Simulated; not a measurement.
Consider the redistribution: `N[SiH](O)[Si](N)(Cl)Cl` + `N[SiH2]CCl` → `N[SiH](O)CCl` + `N[SiH2][Si](N)(Cl)Cl`.

Gas-phase electronic energies from the program, PBE0-D4/def2-TZVP geometries. CCSD(T)/CBS adds triple-zeta CCSD(T) − MP2 to the extrapolated MP2 energy (def2 sets, frozen cores). Functionals use def2-TZVPP. One conformer a species, not always the lowest.

`N[SiH](O)[Si](N)(Cl)Cl`:

Z-matrix (Å, degrees):
```
Si
O 1 1.647
Si 1 2.334 2 109.4
N 1 1.714 2 118.4 3 116.5
H 1 1.479 2 104.9 3 -124.3
H 2 0.959 1 117.4 3 -43.0
N 3 1.693 1 112.3 2 -177.4
Cl 3 2.094 1 102.9 2 59.9
Cl 3 2.052 1 115.9 2 -54.0
H 4 1.008 1 120.8 2 77.3
H 4 1.008 1 120.3 2 -69.0
H 7 1.008 3 119.4 1 -37.8
H 7 1.007 3 122.4 1 169.9
```

`N[SiH2]CCl`:

Cartesian coordinates in Å:
```
N 0.211 -0.373 -1.650
Si 0.673 0.322 -0.157
C -0.493 -0.032 1.285
Cl -2.130 0.553 0.857
H -0.642 -0.082 -2.099
H 0.415 -1.340 -1.846
H 0.728 1.798 -0.299
H 2.005 -0.236 0.206
H -0.578 -1.097 1.504
H -0.190 0.485 2.198
```

`N[SiH](O)CCl`:

Z-matrix (Å, degrees):
```
Si
O 1 1.646
C 1 1.882 2 108.6
N 1 1.705 2 117.8 3 120.0
H 1 1.480 2 103.9 3 -119.2
H 2 0.960 1 116.6 3 -55.4
Cl 3 1.798 1 108.0 2 63.7
H 3 1.090 1 112.4 2 -53.9
H 3 1.090 1 113.1 2 -177.9
H 4 1.008 1 120.0 2 -80.3
H 4 1.007 1 121.2 2 67.2
```

`N[SiH2][Si](N)(Cl)Cl`:

```xyz
12

N    -0.564    0.137   -1.955
Si    0.266    1.091   -0.782
Si   -0.048   -0.050    1.228
N     0.736   -1.555    1.222
Cl   -2.112   -0.192    1.458
Cl    0.629    0.966    2.878
H    -0.372    0.274   -2.935
H    -1.541   -0.063   -1.808
H    -0.201    2.498   -0.606
H     1.702    1.128   -1.165
H     0.834   -2.099    2.064
H     0.672   -2.135    0.400
```

```tsv
level	ΔE (kJ/mol)
ωB97M-V	-6.6
PBE0	-6.4
HF/CBS(def2)	-8.4
CCSD/CBS(def2)	-7.6
```

Task: What does CCSD(T)/CBS give? (Estimate.)

Result: The calculation gave: -7.1 kJ/mol. The listed levels differ from it by 0.5, 0.7, -1.3, -0.5 kJ/mol.

Largest T1 diagnostic among the species: 0.011.

CCSD(T)/CBS has its own doubt, a few kJ/mol and more with outer-core shells, so smaller differences from it don't rank the levels.

Wall times of runs on species here (10 to 13 atoms): PBE0-D4/def2-TZVPP single point (4 runs), 2.4 to 11 s each on 2 to 4 threads, plus one NVIDIA H100 GPU for 2 of the runs; wB97M-V/def2-TZVPP single point (4 runs), 7.5 to 14 s each on 2 to 4 threads, plus one NVIDIA H100 GPU for 2 of the runs; CCSD(T)/def2-TZVPP single point (4 runs), 14 s to 3.4 min each on 2 to 4 threads, plus one NVIDIA H100 GPU for 2 of the runs; PBE0-D4/def2-TZVP vibrational analysis, 98 s on 2 threads. They ran on various AMD EPYC, Arm Neoverse and Intel Xeon processors. The hosts and some GPUs were shared, so the times are rough. The program was a development build.
